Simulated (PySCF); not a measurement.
Compound: C4H11ClSi2.
Structure used (PBE0-D3(BJ)/def2-SVP), in Å, numbered top down from 1:
```xyz
18
C4H11ClSi2 angstrom
C      2.0158    1.2951   -0.0497
Si     1.3640   -0.4579    0.1088
C     -0.0148   -0.6190    1.4149
Si    -1.2520   -0.6566   -0.0187
C     -2.0671    1.0380   -0.2467
Cl    -3.0498    1.4282    1.2015
C      0.1424   -0.9174   -1.2859
H      2.5731    1.5899    0.8530
H      1.1871    2.0082   -0.1819
H      2.6884    1.3906   -0.9162
H      2.5020   -1.4177    0.2768
H     -0.1431    0.1907    2.1486
H      0.0268   -1.5768    1.9584
H     -2.3278   -1.6937    0.0327
H     -1.3184    1.8353   -0.3657
H     -2.7303    1.0638   -1.1240
H      0.2335   -1.9752   -1.5837
H      0.1449   -0.3030   -2.1987
```

Level of theory: TDDFT wB97X-D/def2-SVPD, vertical, gas phase, core orbitals frozen in the response in PySCF.

Transition dipole moments from the ground state, in atomic units and in the frame of the coordinates above (overall signs are arbitrary), for the states with f of 0.002 or more among the lowest 7:

```
state  E (eV)      μx      μy      μz
   S1   6.638  -0.284   0.243   0.074
   S2   6.976  -0.124   0.113   0.001
   S3   7.134   0.263  -0.077   0.044
   S4   7.250  -0.095  -0.059  -0.072
   S5   7.556  -0.116  -0.068  -0.006
   S6   7.600   0.219   0.011   0.039
   S7   7.802   0.184  -0.108  -0.098
```

Question: Work out the oscillator strengths.

Answer: f = (2/3) ΔE |μ|² with ΔE in hartree (27.2114 eV).

```json
{"state": "S1", "|μ|² (au)": "0.146", "|μ| (D)": "0.97", "f": "0.024"}
{"state": "S2", "|μ|² (au)": "0.028", "|μ| (D)": "0.43", "f": "0.005"}
{"state": "S3", "|μ|² (au)": "0.077", "|μ| (D)": "0.71", "f": "0.013"}
{"state": "S4", "|μ|² (au)": "0.018", "|μ| (D)": "0.34", "f": "0.003"}
{"state": "S5", "|μ|² (au)": "0.018", "|μ| (D)": "0.34", "f": "0.003"}
{"state": "S6", "|μ|² (au)": "0.050", "|μ| (D)": "0.57", "f": "0.009"}
{"state": "S7", "|μ|² (au)": "0.055", "|μ| (D)": "0.60", "f": "0.011"}
```

Question: Which bond between heavy atoms lies closest to the direction of the S1 transition dipole?

Answer: Si4–C5, at 30° from it; next Si4–C7 at 40°.

Question: What angle do the transition dipoles of S1 and S3 make?

Answer: |cos θ| = |μa·μb| / (|μa| |μb|) = 0.85, so θ ≈ 32° (taken between 0 and 90°, since the signs are arbitrary).

All these states lie below the vertical ionisation energy of 9.45 eV (ΔSCF).

Time: 5.3 min (with the writing of density and orbital grids); peak memory 1.3 GiB. Hardware: one thread, Arm Neoverse V2 (aarch64), shared host.

One conformer stands for the species.

Without π bonds the low states may be Rydberg-like; a valence basis with one diffuse set may place them up to an eV too high.
